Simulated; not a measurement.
Isolated molecules relaxed with PBE0-D4/def2-TZVP; ΔE leaves out vibrations. CCSD(T)/CBS is the MP2 limit (def2-TZVPP, def2-QZVPP) plus CCSD(T) − MP2 in def2-TZVPP, frozen cores. This one scheme is used for every species. Functionals use def2-TZVPP. B3LYP here is the variant with VWN-RPA as its local correlation; programs differ in this. Each species was taken in one conformer, which may not be the lowest.

Consider the formal exchange of groups at a C–C bond: `CCCC1CCCCC1` + `BO` → `CCCBO` + `C1CCCCC1`.

Problem. Is it downhill or uphill in electronic energy at CCSD(T)/CBS, and by how much? (Estimate.)

Solution. The calculation gave: Downhill: ΔE = -16.7 kJ/mol.

Problem. What do these levels give: PBE0-D4, ωB97X-V, B3LYP, SCS-MP2/def2-TZVPP, CCSD(T)/def2-TZVPP, CCSD/CBS(def2)? (An estimate is asked.)

Solution. Computed: PBE0-D4 -22.4, ωB97X-V -18.5, B3LYP -31.8, SCS-MP2/def2-TZVPP -13.2, CCSD(T)/def2-TZVPP -15.0, CCSD/CBS(def2) -18.8 kJ/mol.

Largest T1 diagnostic among the species: 0.014.

In def2-TZVPP, CCSD(T) changes the Hartree–Fock value by +10.6 kJ/mol (the triples alone add +2.1 kJ/mol) and MP2 changes it by +14.1 kJ/mol. The D4 term adds +12.2 kJ/mol with B3LYP and +7.8 kJ/mol with PBE0; it sums over pairs of atoms, weighted by their polarisabilities, and B3LYP, whose exchange is more repulsive, gets the larger term.

Wall times of runs on species here (5 to 27 atoms): PBE0-D4/def2-TZVPP single point (4 runs), 0.65 to 17 s each on 2 to 4 threads, plus one NVIDIA H100 GPU for 2 of the runs; CCSD(T)/def2-QZVPP single point, 37 s on 2 threads. They ran on AMD EPYC 7R13 or Arm Neoverse V1 (where recorded). Some hosts and some GPUs were shared, and the program was a development build.
